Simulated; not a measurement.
Ac54+, configuration [Ar] 3d10 4s2 4p5. All-electron calculation, Dirac Kohn-Sham, exchange-only PBE, spin-unpolarised, spherical densities, finite nucleus; open shells fill j = l - 1/2 first; Fermi nuclear charge, rms radius 5.6697 fm. Program: a radial shooting solver on a logarithmic mesh with Libxc functionals.

Radial electron density D(r) = 4 pi r^2 rho(r):

| r (bohr) | D(r) (e/bohr) |
|---|---|
| 0.001298 | 27.22 |
| 0.001463 | 31.75 |
| 0.00165 | 36.88 |
| 0.00186 | 42.66 |
| 0.002097 | 49.10 |
| 0.002346 | 55.70 |
| 0.002645 | 63.40 |
| 0.002982 | 71.67 |
| 0.003362 | 80.40 |
| 0.003791 | 89.43 |
| 0.004274 | 98.53 |
| 0.004819 | 107.4 |
| 0.005434 | 115.7 |
| 0.006078 | 122.6 |
| 0.006853 | 128.7 |
| 0.007726 | 133.1 |
| 0.008711 | 135.5 |
| 0.009822 | 135.8 |
| 0.01107 | 134.0 |
| 0.01249 | 130.6 |
| 0.01408 | 126.4 |
| 0.01575 | 122.7 |
| 0.01775 | 120.0 |
| 0.02002 | 119.8 |
| 0.02257 | 123.2 |
| 0.02545 | 130.4 |
| 0.02869 | 140.5 |
| 0.03235 | 151.9 |
| 0.03648 | 161.9 |
| 0.0408 | 167.5 |
| 0.046 | 167.4 |
| 0.05186 | 160.4 |
| 0.05848 | 148.6 |
| 0.06593 | 135.9 |
| 0.07434 | 127.4 |
| 0.08382 | 126.7 |
| 0.0945 | 134.0 |
| 0.1057 | 144.1 |
| 0.1192 | 151.4 |
| 0.1344 | 148.1 |
| 0.1515 | 131.5 |
| 0.1708 | 105.4 |
| 0.1926 | 78.02 |
| 0.2172 | 57.38 |
| 0.2448 | 46.19 |
| 0.2739 | 41.51 |
| 0.3088 | 37.21 |
| 0.3482 | 30.05 |
| 0.3925 | 20.45 |
| 0.4426 | 11.34 |
| 0.499 | 5.011 |
| 0.5626 | 1.726 |
| 0.6344 | 0.4520 |
| 0.7096 | 0.09847 |
| 0.8 | 0.01393 |
| 0.902 | 0.001361 |

D(r) has 3 maxima, at r = 0.00936, 0.0431, 0.123 bohr, and minima at 0.0189, 0.0799 bohr, inside which lie 2.06, 10.92 electrons.

The calculation behind this needed 0.07 s of wall time on one thread (processor not recorded).
